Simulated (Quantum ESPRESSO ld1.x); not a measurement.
Values are calculated unless marked as measured or tabulated.
Task: These are the eigenvalues of the occupied orbitals of an atom or ion with whole-number occupations (eV). Code: ld1.x of Quantum ESPRESSO 7.5. Model: Dirac Kohn-Sham, PBE, spin-unpolarised, spherical densities, point nucleus.

orbital  eigenvalue
1s1/2       -119347
2s1/2      -25098.5
2p1/2      -24333.5
2p3/2      -20490.3
3s1/2      -8760.24
3p1/2      -8425.18
3p3/2      -7504.03
3d3/2      -6995.42
3d5/2      -6805.60
4s1/2      -4263.12
4p1/2      -4115.30
4p3/2      -3797.72

Which element is it, and in what charge state? The configuration may be excited. Open shells, if any, are shared by 2j + 1.

Result: Z = 92, uranium, charge +59: U59+ in [Ar] 3d10 4s2 4p3. The list shows which subshells hold electrons but not how many an open one holds; the 1s level, -4385.9 hartree, gives Z - s = 93.7 by -(Z - s)^2/2, which with screening and relativity narrows Z to a few neighbours, and the depths of the outer levels then fix element, charge and occupations together.

The calculation behind this needed 0.69 s (wall time) on one thread of Intel Xeon at 2.6 GHz. The host was shared with other jobs.
